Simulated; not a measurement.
All-electron atom: Cs+ in [Kr] 4d10 5s1 5p6 4f1 (not the ground configuration). All-electron calculation, scalar-relativistic Kohn-Sham, LDA (Slater exchange, Perdew-Wang correlation), spin-unpolarised, spherical densities, point nucleus. Program: a radial shooting solver on a logarithmic mesh with Libxc functionals.

Unscreened Slater integrals over Kohn-Sham orbitals (eV). Empty in this configuration: 6s.

integral     value
F0(4f,4f)   5.3028
F2(4f,4f)   1.8503
F4(4f,4f)   1.0843
F6(4f,4f)  0.76294
F0(4f,5p)   7.4689
F2(4f,5p)   2.6041
G2(4f,5p)   1.9030
G4(4f,5p)   1.2943
F0(4f,5s)   7.9140
G3(4f,5s)   1.5842
F0(4f,4d)   9.5438
F2(4f,4d)   2.6865
F4(4f,4d)   1.5403
G1(4f,4d)   2.8623
G3(4f,4d)   1.7196
G5(4f,4d)   1.1952
F0(4f,6s)   5.1347
G3(4f,6s)   1.1598
F0(5p,5p)   12.210
F2(5p,5p)   6.5666
F0(5p,5s)   13.119
G1(5p,5s)   8.7136
F0(5p,4d)   15.296
F2(5p,4d)   4.3069
G1(5p,4d)   1.2826
G3(5p,4d)   1.2202
F0(5p,6s)   6.8071
G1(5p,6s)  0.59782
F0(5s,5s)   14.330
F0(5s,4d)   17.520
G2(5s,4d)   2.0598
F0(5s,6s)   6.9370
G0(5s,6s)  0.32670
F0(4d,4d)   29.325
F2(4d,4d)   14.876
F4(4d,4d)   9.9060
F0(4d,6s)   7.3160
G2(4d,6s)  0.22224
F0(6s,6s)   5.5102

Derived for the open shells (J is the average intra-shell exchange parameter used in DFT+U). 4f: F4/F2 = 0.586, F6/F2 = 0.412, J = (286 F2 + 195 F4 + 250 F6)/6435 = 0.1447 eV.

Run time: the calculation behind this took 0.25 s of wall time on one thread (processor not recorded).
